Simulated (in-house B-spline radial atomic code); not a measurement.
Mt²⁺. Computed with a B-spline radial atomic code. Model: all-electron spherical atom, spin shells full or empty, radial basis limit, no spin-orbit coupling, Breit or QED, empty-state partial waves extrapolated as (l+1/2)^-4, RPA, G0W0 and static COHSEX of the highest shell as one setting changes (uncorrelated shells keep exact exchange).

Configuration taken from the isoelectronic series.

Without the two-electron picture change, core correlation of heavy ions comes too large.

Given: element Mt; charge 2; filled core Rn; hamiltonian one-electron scalar X2C; mean-field start PBE; highest l of empty states 9; nuclear rms radius 6.0196 fm; highest mean-field shell 7s down.

Shell: 5f 7 7, 6d 5 0, 7s 1 1 (electrons up and down).

```json
{"natural log step of frequency grid": "0.25", "RPA correlation energy (hartree)": "-10.471", "G0W0 level (eV)": "-28.381", "G0W0 minus most complete (meV)": "0", "RPA minus most complete (millihartree)": "0", "linearised minus solved G0W0 (meV)": "1985.6"}
{"natural log step of frequency grid": "0.4", "RPA correlation energy (hartree)": "?", "G0W0 level (eV)": "?", "G0W0 minus most complete (meV)": "?", "RPA minus most complete (millihartree)": "?", "linearised minus solved G0W0 (meV)": "?"}
{"natural log step of frequency grid": "0.6", "RPA correlation energy (hartree)": "?", "G0W0 level (eV)": "?", "G0W0 minus most complete (meV)": "?", "RPA minus most complete (millihartree)": "?", "linearised minus solved G0W0 (meV)": "?"}
{"natural log step of frequency grid": "0.9", "RPA correlation energy (hartree)": "-10.471", "G0W0 level (eV)": "-28.381", "G0W0 minus most complete (meV)": "0", "RPA minus most complete (millihartree)": "-0.1", "linearised minus solved G0W0 (meV)": "1985.4"}
{"natural log step of frequency grid": "1.3", "RPA correlation energy (hartree)": "-10.468", "G0W0 level (eV)": "-28.377", "G0W0 minus most complete (meV)": "3.9", "RPA minus most complete (millihartree)": "2.9", "linearised minus solved G0W0 (meV)": "1972.8"}
{"natural log step of frequency grid": "1.8", "RPA correlation energy (hartree)": "-10.495", "G0W0 level (eV)": "-28.354", "G0W0 minus most complete (meV)": "27.1", "RPA minus most complete (millihartree)": "-24.4", "linearised minus solved G0W0 (meV)": "2075.8"}
{"natural log step of frequency grid": "2.5", "RPA correlation energy (hartree)": "-10.571", "G0W0 level (eV)": "-28.505", "G0W0 minus most complete (meV)": "-124.4", "RPA minus most complete (millihartree)": "-100.5", "linearised minus solved G0W0 (meV)": "2405.1"}
{"natural log step of frequency grid": "3.5", "RPA correlation energy (hartree)": "-10.205", "G0W0 level (eV)": "-28.686", "G0W0 minus most complete (meV)": "-305.4", "RPA minus most complete (millihartree)": "266.1", "linearised minus solved G0W0 (meV)": "2858.7"}
```

Q: What follows for natural log step of frequency grid = 0.4?

A: RPA correlation energy -10.471 hartree; G0W0 level -28.381 eV; G0W0 minus most complete 0 meV; RPA minus most complete 0 millihartree; linearised minus solved G0W0 1985.6 meV.

Q: What follows for natural log step of frequency grid = 0.6?

A: RPA correlation energy -10.471 hartree; G0W0 level -28.381 eV; G0W0 minus most complete 0 meV; RPA minus most complete 0 millihartree; linearised minus solved G0W0 1985.6 meV.

Run times: 8 timed runs behind this needed 8 to 44 s of wall time each (median 14 s), on one thread of Arm Neoverse N1. The hosts were shared, so the times are rough.
